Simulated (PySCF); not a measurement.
All of these have the formula C3H7NSi. Computed, not measured: TDDFT B3LYP/def2-SVPD, vertical, gas phase, core orbitals frozen in the response (PySCF 2.14.0, density-fitted response routines). Geometries: GFN2-xTB; one conformer of each isolated species. Triplets are in the Tamm–Dancoff approximation.

A. `CC[SiH2]C#N`
B. `[SiH3]NC1C=C1`
C. `C=N[SiH]1CC1`

Lowest singlet levels (six at most, fewer where fewer were computed) with oscillator strengths:

1. 4.58 eV (f 0.013); 5.40 eV (f 0.004); 6.18 eV (f 0.009); 6.35 eV (f 0.020); 6.43 eV (f 0.023); 6.63 eV (f 0.052); T1 4.23 eV
2. 4.10 eV (f 0.001); 4.60 eV (f 0.238); 5.57 eV (f 0.007); 6.11 eV (f 0.005); 6.13 eV (f 0.175); 6.18 eV (f 0.000); T1 3.43 eV
3. 7.09 eV (f 0.001); 7.22 eV (f 0.051); 7.30 eV (f 0.005); 7.71 eV (f 0.039); 7.89 eV (f 0.004); 7.98 eV (f 0.015); T1 5.98 eV

Question: Match each spectrum to its molecule.

Answer: 1 = B, 2 = C, 3 = A.
- A: S1 at 7.09 eV, HOMO→LUMO+1 (50%), HOMO-1→LUMO (29%); Löwdin shares by element: HOMO carbon 41% or more, silicon 18%, nitrogen 10% (atoms not listed hold the other 31%); LUMO carbon 31% or more, silicon 24%, nitrogen 22% (atoms not listed hold the other 24%); HOMO -8.84 and LUMO -0.70 eV.
- B: S1 at 4.58 eV, HOMO→LUMO (98%); Löwdin shares by element: HOMO nitrogen 47%, carbon 24% or more, silicon 8% (atoms not listed hold the other 21%); LUMO carbon 74% or more, hydrogen 14% or more; HOMO -6.13 and LUMO -0.40 eV.
- C: S1 at 4.10 eV, HOMO-1→LUMO (99%); Löwdin shares by element: HOMO carbon 47% or more, silicon 26%, nitrogen 6% (atoms not listed hold the other 21%); LUMO carbon 40% or more, nitrogen 31%, silicon 6%, hydrogen 6% or more (atoms not listed hold the other 17%); HOMO -6.23 and LUMO -1.27 eV; point group Cs, 1 of its 6 listed states under f = 0.0005.

Timing: 3 timed runs behind this (TDDFT B3LYP/def2-SVPD; inputs of 12 atoms) needed 16 to 30 s of wall time each, on one thread of Arm Neoverse N1 or Arm Neoverse V2. The hosts were shared with other jobs.
